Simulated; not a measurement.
Reaction (formal exchange of groups at the Si–Se bond): `[SiH3][Se]BCl` + `C#CSC` → `C#CS[SiH3]` + `C[Se]BCl`

Computed with an electronic-structure code on PBE0-D4/def2-TZVP structures; ΔE is electronic, products minus reactants. CCSD(T)/CBS is the MP2 limit (def2-TZVPP, def2-QZVPP) plus CCSD(T) − MP2 in def2-TZVPP, frozen cores. DFT in def2-TZVPP. For Se outer-core shells are correlated without core-valence functions, which leaves a few kJ/mol of doubt a bond. Scalar relativity is left out up to krypton. Each species was taken in one conformer, which may not be the lowest.

| level | ΔE (kcal/mol) | difference from CCSD(T)/CBS |
| --- | --- | --- |
| ωB97X-V | 0.3 | 0.1 |
| ωB97M-V | 0.2 | 0.0 |
| r2SCAN | 0.3 | 0.1 |
| HF/def2-TZVPP | 1.1 | 0.9 |
| CCSD/def2-TZVPP | -0.5 | -0.7 |
| CCSD(T)/def2-TZVPP | -0.7 | -0.9 |
| MP2/def2-QZVPP | -0.1 | -0.3 |
| SCS-MP2/def2-QZVPP | -0.2 | -0.4 |
| HF/CBS(def2) | 1.0 | 0.8 |
| CCSD/CBS(def2) | 0.4 | 0.2 |
| CCSD(T)/CBS | 0.2 | 0 |

Largest T1 diagnostic among the species: 0.013.

In def2-TZVPP, CCSD(T) changes the Hartree–Fock value by −1.7 kcal/mol (the triples alone add −0.2 kcal/mol) and MP2 changes it by −1.7 kcal/mol.

CCSD(T)/CBS has its own doubt, a few kJ/mol and more with outer-core shells, so smaller differences from it don't rank the levels.

Wall times of runs on species here (8 atoms): PBE0-D4/def2-TZVPP single point (4 runs), 2.4 to 4 s each; B97M-V/def2-TZVPP single point (3 runs), 7 to 13 s each; PBE0-D4/def2-TZVP relaxation (4 runs), 19 to 76 s each; PBE0-D4/def2-TZVP vibrational analysis (3 runs), 91 s to 2.4 min each. They ran on 2 to 4 threads of Arm Neoverse V1 or Arm Neoverse V2. The hosts were shared, and the program was a development build.
